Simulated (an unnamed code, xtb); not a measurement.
PBE against PBE0-D3(BJ) for TeO2, multiplicity 1. Each level is taken at its own relaxed geometries (xtb for GFN-FF, GFN1-xTB, GFN2-xTB; the unnamed code for the rest; where no basis is named, def2-TZVP with def2 ECPs; DFT functionals carry a dispersion term only where D3 is named).

The structure compared is the lowest at PBE0-D3(BJ) among those that both levels reach and that pass the checks made (modes over 15 cm⁻¹, clear bonding, no singlet with degenerate open orbitals and, where defined, T1 under 0.022 for singlets or 0.03 for open shells and <S²> within 0.1 of the pure value). Its geometry at PBE0-D3(BJ):

```xyz
3

Te     0.5635     0.0000     0.0000
O     -0.4567     0.0000     1.4582
O     -0.4567     0.0000    -1.4582
```
Charge 0, spin multiplicity 1.

```csv
quantity,GFN-FF,GFN1-xTB,GFN2-xTB,PBE,PBE0-D3(BJ),PBE − PBE0-D3(BJ)
mean O–Te bond (Å),1.828,1.776,1.760,1.815,1.780,+0.035
highest mode (cm⁻¹),-,881,794,835,915,-80
harmonic zero-point energy (kcal/mol),-,2.89,2.65,2.76,3.03,-0.27
```

A dash: that level gave no like point that passes the checks, or, for GFN-FF, its modes and saddle points are not compared.

The ab initio and DFT runs are restricted. Only some starts were tried; other isomers or loose complexes may lie lower. Modes are matched by rank, not by symmetry. CCSD(T) was run as well, but none of its ends passes the checks.

PBE0-D3(BJ) is itself an approximate functional, so these are differences between two approximations. Differences are taken before rounding.
GFN-FF builds its bonding topology from the geometry at which each relaxation starts.
Bonds are judged by distance (1.2 times the sum of covalent radii, 1.32 for bridging hydrogen, 1.5 where pieces are held stiffly; atoms across a flat four-ring of two O, N, S or halogen bridges, and doubly bridged s-block atoms, are not joined).
